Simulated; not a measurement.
The mendelevium ion Md29+, 72 electrons, occupied as [Kr] 4d10 4f14 5s2 5p5.75 5d4 6s0.25 (fractional occupations, a model configuration). All-electron calculation, Dirac Kohn-Sham, PBE, spin-unpolarised, spherical densities, finite nucleus; open shells are shared between the two j in proportion to 2j + 1; Fermi nuclear charge, rms radius 5.89 fm (estimated from 0.836 A^(1/3) + 0.57 fm). Program: a radial shooting solver on a logarithmic mesh with Libxc functionals.

Spin-orbit splittings of the eigenvalues, e(l+1/2) - e(l-1/2), with zeta = 2 splitting/(2l+1) and mean radii in bohr:

shell  occ.  splitting (eV)  zeta (eV)  <r> j=l-1/2  <r> j=l+1/2
2p        6            6159       4106      0.03877      0.05030
3p        6            1456      970.7       0.1187       0.1393
3d       10           277.8      111.1       0.1194       0.1253
4p        6           402.2      268.1       0.2698       0.3079
4d       10           71.64      28.65       0.3005       0.3112
4f       14           20.37      5.821       0.2914       0.2964
5p     5.75           122.1      81.38       0.5421       0.6031
5d        4           21.20      8.478       0.6269       0.6430

Time and hardware: the run behind this took 0.12 s on one thread (processor not recorded).
